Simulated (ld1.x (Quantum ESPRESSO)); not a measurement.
Logarithmic derivatives: Cf, TM

```json
{
  "Element": "californium",
  "Generator": "ld1.x (Quantum ESPRESSO) 7.5",
  "Type": "norm-conserving Troullier–Martins (Kleinman–Bylander form)",
  "Functional": "PBEsol",
  "Relativity": "fully relativistic",
  "Frozen core": "[Rn]",
  "Valence charge": "12",
  "Reference configuration": "5f9.5 6d0.5 7s2 7p0",
  "Partial waves": "7p (bound, empty): rc 4.05 bohr; 6d (bound): rc 4.05 bohr; 5f (bound): rc 0.90 bohr; 7s (bound): rc 2.35 bohr",
  "Local potential": "the s channel",
  "Core correction": "a·sin(br)/r model core inside 0.75 bohr"
}
```

Open shells are filled in proportion to 2j + 1 (rel_dist='average').

The phase is arctan(r·u′/u) with u = r·R(r), unwrapped; energies in Ry, scanned from -2 to 5 Ry. A pole is an energy at which the radial function vanishes at the test radius. The pseudo phase is shifted by a multiple of π to meet the all-electron one at the reference energy, and phase errors are pseudo minus all-electron; the curves can meet again beyond the range given. Levels narrower than the energy grid can be missing from the lists of poles. n/a: not evaluated, since a narrow level or a reset projector energy made the automatic matching unsafe.

**Question.** For each channel, where are the poles, and over which energies does the pseudopotential scatter like the atom?

**Answer.**

```tsv
channel	radius (bohr)	reference energy (Ry)	poles, all-electron	poles, pseudo	unbroken range about the reference energy with phases within 0.05 rad	phase error 1 Ry above the reference energy (rad)
s	4.41	-0.33	0.09, 3.02	0.07, 1.00, 3.72	below 0.4	-0.443
p1/2	4.41	-0.11	0.62, 3.72	0.61, 3.55	below 1.5	-0.009
p3/2	4.41	-0.06	1.00, 4.37	0.86, 3.56	n/a	n/a
d3/2	4.41	-0.12	0.05, 2.20	0.05, 2.39	below 0.7	+0.180
d5/2	4.41	-0.09	0.13, 2.31	0.13, 2.48	below 0.8	+0.119
f5/2	4.41	-0.51	1.62, 4.34	1.92	n/a	n/a
f7/2	4.41	-0.39	1.65, 4.39	1.94	n/a	n/a
```

Phases in the p3/2 channel:

```tsv
E (Ry)	all-electron	pseudo
-2.00	1.391	-1.743
-1.76	1.353	-1.756
-1.52	-1.752	-1.773
-1.28	-1.785	-1.795
-1.04	-1.817	-1.824
-0.80	-1.863	-1.869
-0.56	-1.938	-1.943
-0.32	-2.094	-2.098
-0.08	-2.570	-2.570
0.16	-3.849	-3.866
0.40	-4.412	-4.436
0.64	-4.591	-4.619
0.88	-4.680	-4.718
1.12	-4.740	-4.795
1.36	-4.791	-4.886
1.60	-4.845	-5.047
1.84	-4.917	-5.616
2.08	-5.046	-7.151
2.32	-5.400	-7.565
2.56	-6.680	-7.692
2.80	-7.425	-7.755
3.04	-7.624	-7.796
3.28	-7.711	-7.825
3.52	-7.761	-7.850
3.76	-7.796	-7.872
4.00	-7.822	-7.895
4.24	-7.843	-7.921
4.48	-7.863	-7.957
4.72	-7.881	-8.023
4.96	-7.901	-8.263
```

The run behind this took 3 s of wall time on one thread (processor not recorded).
